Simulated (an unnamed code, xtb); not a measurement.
Ranking isomers of C5H6N2SSi

3 gas-phase structures of C5H6N2SSi, from a drawn sample of its isomers (lower ones may exist). Each was relaxed with GFN2-xTB; where two conformers were screened, the lower at r2SCAN-D4/def2-SVP is listed:

A. `N#C[Si@H](N)c1cccs1`, a singlet
B. `c1cnc2c(c1)N[SiH2]S2`, a singlet
C. `C1=N[SiH2]c2sncc2C1`, a singlet

**Question.** Make a reasoned guess at their ranking by r2SCAN-D4/def2-SVP single-point energy.

**Answer.** Calculated order at r2SCAN-D4/def2-SVP: B (0.0), A (102.9), C (166.0) kJ/mol.

Energies above the lowest of each column, in kJ/mol; the last columns are at B3LYP/def2-SVP geometries:

| structure | GFN2-xTB | HF/STO-3G | r2SCAN-D4/def2-SVP | B3LYP/def2-SVP | CCSD(T)/def2-SVP + ΔMP2/def2-TZVPP |
| --- | --- | --- | --- | --- | --- |
| B | 0.0 | 0.0 | 0.0 | 0.0 | 0.0 |
| A | 327.4 | 92.9 | 102.9 | 89.4 | 23.6 |
| C | 181.3 | 132.6 | 166.0 | 164.5 | 124.5 |

Every level run on B puts it lowest or level with the lowest. Flexible structures stand in one conformer each, not always the lowest. The ΔMP2 step shifts differences by up to 29.3 kJ/mol, which makes them less sure. ΔMP2 is the change of the MP2 energy from the smaller to the larger basis.

Programs: unnamed code, xtb 6.7.1.

Wall-clock times with 15 atoms in the input: unnamed code (15 runs), 0.3 to 61 s each. They ran on 4 threads of Arm Neoverse V1. Each time covers all that its run computed. The hosts were shared with other jobs. The unnamed code was a development build.
